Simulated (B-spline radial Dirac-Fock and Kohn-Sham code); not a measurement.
**Form factor and incoherent scattering function of Pb³⁺**

System: the Pb³⁺ ion, configuration [Xe] 4f14 5d10 6s1, inside a Watson sphere of charge -3 and radius 2.7 Å (a model of the Madelung potential; inside it an electron's potential energy is raised by 16.0 eV).

Input of the calculation (task.json; shells as n, l, electrons):

```json
{"items": [{
  "Z": 82,
  "q": 3,
  "cfg": [[1, 0, 2], [2, 0, 2], [2, 1, 6], [3, 0, 2], [3, 1, 6], [3, 2, 10], [4, 0, 2], [4, 1, 6], [4, 2, 10], [4, 3, 14], [5, 0, 2], [5, 1, 6], [5, 2, 10], [6, 0, 1]],
  "A": 208,
  "rrms": 5.5012,
  "watson": [-3, 2.7],
  "do": ["scatter"],
  "s": [0.0, 0.05, 0.1, 0.15, 0.2, 0.25, 0.3, 0.35, 0.4, 0.45, 0.5, 0.6, 0.7, 0.8, 0.9, 1.0, 1.1, 1.2, 1.4, 1.6, 1.8, 2.0, 2.5, 3.0, 3.5, 4.0, 5.0, 6.0],
  "pz": [0, 0.1, 0.14, 0.19, 0.25, 0.34, 0.47, 0.63, 0.86, 1.2, 1.6, 2.2, 3.0, 4.0, 5.5, 7.5, 10.0, 14.0, 19.0, 26.0, 35.0],
  "hv_scatter": [5000, 8047.8, 10000, 30000, 50000, 100000, 500000, 1000000]
}]}
```

Launch: `python xray_run.py task.json out`

Model: configuration-average Dirac-Fock orbitals. Program: a radial B-spline solver. f₀ is the Fourier transform of the spherical electron density, S the Waller-Hartree incoherent function, and s = sin θ/λ. The electron scattering factor follows from the Mott-Bethe formula f_e = 0.023934 Å⁻¹·(Z − f₀)/s².

```csv
s (Å⁻¹),f₀,S,f_e (Å)
0,79.000,0.000,–
0.05,78.284,0.780,35.573
0.1,76.261,2.769,13.736
0.15,73.247,5.263,9.311
0.2,69.635,7.779,7.399
0.25,65.778,10.182,6.212
0.3,61.936,12.496,5.336
0.35,58.271,14.752,4.636
0.4,54.867,16.956,4.059
0.45,51.751,19.105,3.575
0.5,48.920,21.196,3.167
0.6,44.012,25.155,2.526
0.7,39.890,28.715,2.057
0.8,36.318,31.805,1.708
0.9,33.138,34.467,1.444
1,30.267,36.807,1.238
1.1,27.675,38.927,1.075
1.2,25.356,40.894,0.941
1.4,21.541,44.491,0.738
1.6,18.746,47.739,0.591
1.8,16.759,50.695,0.482
2,15.315,53.367,0.399
2.5,12.725,58.738,0.265
3,10.481,62.476,0.190
3.5,8.492,65.170,0.144
4,6.970,67.247,0.112
5,5.259,70.297,0.073
6,4.440,72.408,0.052
```

f₀ starts at the number of electrons, 79, and has fallen to half at s ≈ 0.71 Å⁻¹. The sum of ⟨r²⟩ over the electrons is 39.44 bohr². For an ion f_e diverges as s goes to zero, because of the net charge.
